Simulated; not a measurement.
All-electron atom: the rutherfordium ion Rf2+ in [Rn] 5f14 7s1.5 7p0.5 (fractional occupations, a model configuration). Calculated with a radial shooting solver on a logarithmic mesh with Libxc functionals: Dirac Kohn-Sham, PBE, spin-unpolarised, spherical densities, finite nucleus; open shells are shared between the two j in proportion to 2j + 1; Fermi nuclear charge, rms radius 5.95 fm (estimated from 0.836 A^(1/3) + 0.57 fm).

Unscreened Slater integrals over Kohn-Sham orbitals (eV). Large and small components are both included. Empty in this configuration: 6d3/2.

integral,value
"F0(7p3/2,7p3/2)",6.3255
"F2(7p3/2,7p3/2)",3.5055
"F0(7p3/2,7p1/2)",6.7672
"G2(7p3/2,7p1/2)",3.4047
"F0(7p3/2,7s1/2)",7.1317
"G1(7p3/2,7s1/2)",3.5279
"F0(7p3/2,5f7/2)",8.1990
"F2(7p3/2,5f7/2)",1.2979
"G2(7p3/2,5f7/2)",0.34406
"G4(7p3/2,5f7/2)",0.30730
"F0(7p3/2,6d3/2)",7.5356
"F2(7p3/2,6d3/2)",2.8201
"G1(7p3/2,6d3/2)",1.4171
"G3(7p3/2,6d3/2)",1.1543
"F0(7p1/2,7p1/2)",7.3857
"F0(7p1/2,7s1/2)",7.9280
"G1(7p1/2,7s1/2)",5.2762
"F0(7p1/2,5f7/2)",9.4468
"G4(7p1/2,5f7/2)",0.40044
"F0(7p1/2,6d3/2)",8.5464
"G1(7p1/2,6d3/2)",2.8260
"F0(7s1/2,7s1/2)",8.6744
"F0(7s1/2,5f7/2)",10.956
"G3(7s1/2,5f7/2)",0.59402
"F0(7s1/2,6d3/2)",9.6223
"G2(7s1/2,6d3/2)",3.5379
"F0(5f7/2,5f7/2)",25.993
"F2(5f7/2,5f7/2)",12.941
"F4(5f7/2,5f7/2)",8.4846
"F6(5f7/2,5f7/2)",6.2460
"F0(5f7/2,6d3/2)",14.280
"F2(5f7/2,6d3/2)",4.4025
"G3(5f7/2,6d3/2)",1.7004
"G5(5f7/2,6d3/2)",1.2984
"F0(6d3/2,6d3/2)",11.449
"F2(6d3/2,6d3/2)",6.0616

Time and hardware: the calculation behind this took 0.31 s on one thread of Arm Neoverse N1. The host was shared with other jobs.
